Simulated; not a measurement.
Basis sets compared for cis-HfMe2(moe)2 (C8H20HfO4). Total charge 0; singlet. Geometry r2SCAN-D4/def2-SVP. The program on 4 threads of Arm Neoverse V1 on a shared host; times are rough, and most runs start from earlier orbitals.

```xyz
33

Hf   -0.793   -0.573    0.605
C    -1.784   -0.925    2.577
H    -1.466   -1.886    3.023
H    -2.886   -0.955    2.489
H    -1.542   -0.135    3.316
C     1.287   -1.279    1.268
H     2.199   -0.951    0.734
H     1.256   -2.384    1.165
H     1.473   -1.099    2.346
O    -1.891    0.965   -0.092
C    -1.718    2.328    0.060
C    -0.227    2.624    0.108
O     0.356    1.557    0.877
C     1.653    1.868    1.368
H    -2.189    2.685    1.000
H    -2.175    2.906   -0.770
H    -0.003    3.591    0.591
H     0.228    2.617   -0.903
H     2.355    2.051    0.534
H     1.607    2.768    2.005
H     2.000    1.010    1.953
O    -1.449   -2.114   -0.447
C    -1.343   -2.326   -1.817
C     0.054   -1.936   -2.269
O     0.315   -0.655   -1.693
C     1.587   -0.139   -2.021
H    -2.090   -1.719   -2.370
H    -1.522   -3.387   -2.078
H     0.134   -1.880   -3.372
H     0.807   -2.656   -1.891
H     2.391   -0.837   -1.724
H     1.662    0.063   -3.105
H     1.713    0.803   -1.469
```

In the def2 sets Hf takes a core potential; there is no spin–orbit coupling.

Binding counts from free atoms (Hf triplet, C triplet, H doublet, O triplet) in the same basis, without a counterpoise term.

```csv
level,functions,energy (Eh),HOMO (eV),LUMO (eV),binding per atom (eV),wall time
PBE-D4/def2-SVP,300,-664.7276,-4.93,-0.30,4.30,9.5 s
PBE0-D4/def2-SVP,300,-664.7500,-6.28,0.65,4.22,20 s
```

Q: Estimate the rows for PBE-D4/def2-TZVP, PBE0-D4/def2-TZVP (with forces).

A: 
```
                          level  functions  energy (Eh)  HOMO (eV)  LUMO (eV)  binding per atom (eV)  wall time
               PBE-D4/def2-TZVP        532    -665.4320      -5.11      -0.49                   4.26       17 s
PBE0-D4/def2-TZVP (with forces)        532    -665.4465      -6.42       0.44                   4.18       63 s
```
